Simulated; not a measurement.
A geometry optimisation was started from the structure below. H6S2Si2 (intended: SMILES [SiH3]SS[SiH3]), torsions set: Si1-S2-S3-Si4 = 180 deg, H5-Si1-S2-S3 = 180 deg, S2-S3-Si4-H8 = 60 deg.

```xyz
10

Si     1.8036     0.3099     1.6143
S      0.3542     0.9871     0.1799
S     -0.3551    -0.9883    -0.1795
Si    -1.8045    -0.3111    -1.6139
H      2.5548     1.4621     2.1346
H      2.7332    -0.6253     0.9640
H      1.1241    -0.3730     2.7250
H     -1.1175     0.3667    -2.7235
H     -2.7298     0.6296    -0.9654
H     -2.5629    -1.4577    -2.1355
```
Charge 0, spin multiplicity 1.

**Question.** Describe the outcome of relaxing it with PBE/def2-TZVP, restricted.

**Answer.** After 6 energy evaluations the energy has fallen by 1.74 kcal/mol and the intended bonds are there. The end point (C2h): first-order saddle, 50i cm⁻¹. The set torsions now read -180, -180, 61°. The lowest imaginary mode moves mainly H6, H9, H7, H8, S2. The symmetry of the start probably held the run here.
Displaced along the imaginary mode, the structure relaxes by a further 3.64 kcal/mol and now the bonds are those of the previous point (now against before: another conformation, Si–S–S–Si torsions 97° against 180°). The end point (C2): minimum. The set torsions now read 97, 180, 61°.

Final geometry:
```xyz
10

Si     1.4251     0.3065     1.5006
S      1.3078     0.7575    -0.6071
S      0.3649    -1.0236    -1.2128
Si    -1.6574    -0.2693    -1.2478
H      2.0989     1.4913     2.1177
H      2.2355    -0.9268     1.7253
H      0.0591     0.1258     2.0766
H     -1.7788     0.8522    -2.2254
H     -2.0683     0.1969     0.1102
H     -2.5000    -1.4282    -1.6786
```

Bonds are judged by distance (1.2 times the sum of covalent radii, 1.32 for bridging hydrogen, 1.5 where pieces are held stiffly; atoms across a flat four-ring of two O, N, S or halogen bridges, and doubly bridged s-block atoms, are not joined).
